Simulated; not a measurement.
Species: Cm2+. Configuration: [Xe] 4f14 5d10 5f8 6s1.75 6p6 7s0.25 (fractional occupations, a model configuration). All-electron calculation, scalar-relativistic Kohn-Sham, PBEsol, spin-polarised, spherical densities, finite nucleus; open shells are filled with parallel spins first (spin-orbit coupling, left out, can overturn this in heavy ions); Fermi nuclear charge, rms radius 5.8153 fm. Program: a radial shooting solver on a logarithmic mesh with Libxc functionals.

Local quantities along the radius. ELF = 1/(1 + alpha^2) is the electron localisation function; alpha = (tau - tau_W)/tau_unif compares the Pauli kinetic energy density with that of the uniform gas (summed over spins); -r V(r) is the screened charge that the Kohn-Sham potential of spin up presents (atomic units); r v_xc is r times the local exchange-correlation potential of spin up (hartree bohr). tau is taken from the large components.

r (bohr)	ELF	alpha	-r V(r)	r v_xc
0.001575	0.999	0.02691	94.92	-0.2022
0.001848	0.999	0.03043	94.73	-0.2222
0.002151	0.999	0.03472	94.51	-0.2431
0.002524	0.998	0.04062	94.25	-0.2670
0.002962	0.998	0.04855	93.94	-0.2925
0.003449	0.997	0.05880	93.61	-0.3181
0.004047	0.995	0.07388	93.20	-0.3459
0.004749	0.991	0.09569	92.73	-0.3741
0.005529	0.984	0.1262	92.22	-0.4004
0.006488	0.970	0.1749	91.61	-0.4268
0.007614	0.941	0.2511	90.90	-0.4507
0.008935	0.879	0.3718	90.10	-0.4713
0.0104	0.769	0.5482	89.23	-0.4874
0.01221	0.601	0.8142	88.20	-0.5013
0.01432	0.438	1.132	87.03	-0.5145
0.01668	0.349	1.365	85.77	-0.5320
0.01957	0.345	1.378	84.30	-0.5664
0.02297	0.429	1.153	82.65	-0.6241
0.02673	0.561	0.8839	80.92	-0.6941
0.03137	0.685	0.6776	78.89	-0.7691
0.03682	0.743	0.5874	76.63	-0.8323
0.04321	0.723	0.6191	74.14	-0.8747
0.0503	0.618	0.7865	71.56	-0.8925
0.05903	0.448	1.110	68.61	-0.8958
0.06927	0.351	1.359	65.42	-0.9137
0.08064	0.404	1.215	62.20	-0.9848
0.09463	0.568	0.8727	58.62	-1.100
0.111	0.689	0.6714	54.84	-1.198
0.1293	0.684	0.6799	51.08	-1.235
0.1517	0.522	0.9561	47.00	-1.210
0.178	0.332	1.420	42.81	-1.169
0.2089	0.364	1.323	38.63	-1.243
0.2432	0.568	0.8718	34.68	-1.384
0.2854	0.706	0.6454	30.62	-1.492
0.3349	0.684	0.6802	26.77	-1.488
0.3899	0.512	0.9753	23.37	-1.383
0.4576	0.315	1.476	20.06	-1.255
0.537	0.367	1.315	17.09	-1.279
0.6251	0.573	0.8628	14.50	-1.379
0.7336	0.643	0.7446	12.01	-1.435
0.8609	0.558	0.8907	9.816	-1.418
1.01	0.447	1.113	7.969	-1.370
1.176	0.429	1.155	6.542	-1.336
1.38	0.496	1.008	5.353	-1.304
1.62	0.551	0.9030	4.446	-1.245
1.886	0.522	0.9571	3.808	-1.147
2.213	0.391	1.249	3.319	-0.9975
2.597	0.207	1.958	2.960	-0.8151
3.023	0.084	3.294	2.711	-0.6473
3.547	0.034	5.291	2.539	-0.5136
4.163	0.022	6.687	2.428	-0.4191
4.885	0.020	7.021	2.365	-0.3620
5.687	0.018	7.492	2.318	-0.3177
6.674	0.011	9.672	2.237	-0.2365
7.832	0.004	16.74	2.143	-0.1427

On this mesh the ELF has minima near r = 0.020, 0.069, 0.18, 0.46, 1.2 bohr, which separate the shells, and maxima near 0.037 (0.74), 0.11 (0.69), 0.29 (0.71), 0.73 (0.64), 1.6 (0.55).

The calculation behind this took 0.5 s on one thread (processor not recorded).
